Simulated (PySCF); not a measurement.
Ligand exchange on a metal centre used in film growth or etching (Ti Cl-F). Isolated molecules, 0 K electronic values unless said otherwise.

The dipole moment from two functionals at the same geometries (TPSS-D3(BJ)/def2-SVP), both in PySCF: PBE-D3(BJ)/def2-TZVP and TPSSh-D3(BJ)/def2-TZVP. 

```json
[
 {"species": "0 of 4 Cl replaced by F ([Ti(Cl)4])", "PBE-D3(BJ)/def2-TZVP (D)": "0.00"},
 {"species": "1 of 4 Cl replaced by F", "PBE-D3(BJ)/def2-TZVP (D)": "0.19"},
 {"species": "2 of 4 Cl replaced by F ([Ti(Cl)2(F)2])", "PBE-D3(BJ)/def2-TZVP (D)": "0.18"},
 {"species": "3 of 4 Cl replaced by F ([Ti(Cl)(F)3])", "PBE-D3(BJ)/def2-TZVP (D)": "0.10"},
 {"species": "4 of 4 Cl replaced by F ([Ti(F)4])", "PBE-D3(BJ)/def2-TZVP (D)": "0.00"}
]
```

Q: What does TPSSh-D3(BJ)/def2-TZVP give for each?

A: 
- 0 of 4 Cl replaced by F ([Ti(Cl)4]): 0.00
- 1 of 4 Cl replaced by F: 0.18
- 2 of 4 Cl replaced by F ([Ti(Cl)2(F)2]): 0.16
- 3 of 4 Cl replaced by F ([Ti(Cl)(F)3]): 0.08
- 4 of 4 Cl replaced by F ([Ti(F)4]): 0.01
Over these rows, PBE minus TPSSh-D3(BJ): mean +0.01 D, at most 0.02 D in size. Tetrahedral TiCl4 and TiF4 have no dipole moment by symmetry: the 0.01 D for TiF4 is left over from a slightly distorted geometry, so differences of that size mean little.
